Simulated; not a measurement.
Bh, 107 electrons, occupied as [Rn] 5f13 6d6 7s2 (not the ground configuration). Method: Dirac Kohn-Sham, PBE, spin-unpolarised, spherical densities, point nucleus; open shells fill j = l - 1/2 first; computed with a radial shooting solver on a logarithmic mesh with Libxc functionals.

Normalised radial functions P(r) = r R(r) (large component), r in bohr:

| r | 5f7/2 | 6d5/2 |
|---|---|---|
| 0.0006412 | 0.0000 | 0.0000 |
| 0.0007524 | 0.0000 | 0.0000 |
| 0.0008759 | 0.0000 | 0.0000 |
| 0.001028 | 0.0000 | 0.0000 |
| 0.001206 | 0.0000 | 0.0000 |
| 0.001404 | 0.0000 | 0.0000 |
| 0.001648 | 0.0000 | 0.0000 |
| 0.001934 | 0.0000 | 0.0001 |
| 0.002251 | 0.0000 | 0.0001 |
| 0.002642 | 0.0000 | 0.0001 |
| 0.003076 | 0.0000 | 0.0002 |
| 0.003609 | 0.0000 | 0.0003 |
| 0.004236 | 0.0000 | 0.0005 |
| 0.004931 | 0.0000 | 0.0008 |
| 0.005787 | 0.0000 | 0.0013 |
| 0.006791 | 0.0001 | 0.0019 |
| 0.007905 | 0.0001 | 0.0029 |
| 0.009277 | 0.0003 | 0.0044 |
| 0.0108 | 0.0005 | 0.0065 |
| 0.01267 | 0.0008 | 0.0097 |
| 0.01487 | 0.0015 | 0.0143 |
| 0.01731 | 0.0025 | 0.0203 |
| 0.02032 | 0.0044 | 0.0291 |
| 0.02365 | 0.0073 | 0.0402 |
| 0.02776 | 0.0124 | 0.0554 |
| 0.03257 | 0.0207 | 0.0742 |
| 0.03792 | 0.0331 | 0.0953 |
| 0.0445 | 0.0533 | 0.1195 |
| 0.05222 | 0.0835 | 0.1430 |
| 0.0608 | 0.1247 | 0.1605 |
| 0.07135 | 0.1845 | 0.1679 |
| 0.08306 | 0.2585 | 0.1579 |
| 0.09747 | 0.3538 | 0.1233 |
| 0.1144 | 0.4606 | 0.0614 |
| 0.1332 | 0.5606 | -0.0188 |
| 0.1563 | 0.6436 | -0.1121 |
| 0.1834 | 0.6758 | -0.1913 |
| 0.2135 | 0.6322 | -0.2278 |
| 0.2505 | 0.4868 | -0.2028 |
| 0.2916 | 0.2496 | -0.1124 |
| 0.3422 | -0.0851 | 0.0359 |
| 0.4016 | -0.4611 | 0.1968 |
| 0.4676 | -0.7974 | 0.3100 |
| 0.5487 | -1.0657 | 0.3398 |
| 0.6388 | -1.1979 | 0.2629 |
| 0.7496 | -1.1978 | 0.0843 |
| 0.8797 | -1.0787 | -0.1517 |
| 1.024 | -0.8964 | -0.3789 |
| 1.202 | -0.6779 | -0.5750 |
| 1.41 | -0.4711 | -0.6979 |
| 1.642 | -0.3082 | -0.7398 |
| 1.927 | -0.1809 | -0.7150 |
| 2.243 | -0.1001 | -0.6441 |
| 2.632 | -0.0486 | -0.5407 |
| 3.089 | -0.0211 | -0.4264 |
| 3.596 | -0.0084 | -0.3211 |
| 4.22 | -0.0028 | -0.2239 |
| 4.952 | -0.0008 | -0.1461 |
| 5.765 | -0.0002 | -0.0910 |
| 6.765 | 0.0000 | -0.0507 |
| 7.876 | 0.0000 | -0.0263 |
| 9.242 | 0.0000 | -0.0117 |

5f7/2: eigenvalue -38.479 eV, 1 radial node at r = 0.330 bohr, <r> = 0.830 bohr, 90 % of the charge inside 1.27 bohr. 6d5/2: eigenvalue -4.252 eV, 3 radial nodes at r = 0.129, 0.330, 0.796 bohr, <r> = 2.22 bohr, 90 % of the charge inside 3.49 bohr.

Time and hardware: the run behind this needed 0.32 s of wall time on one thread (processor not recorded).
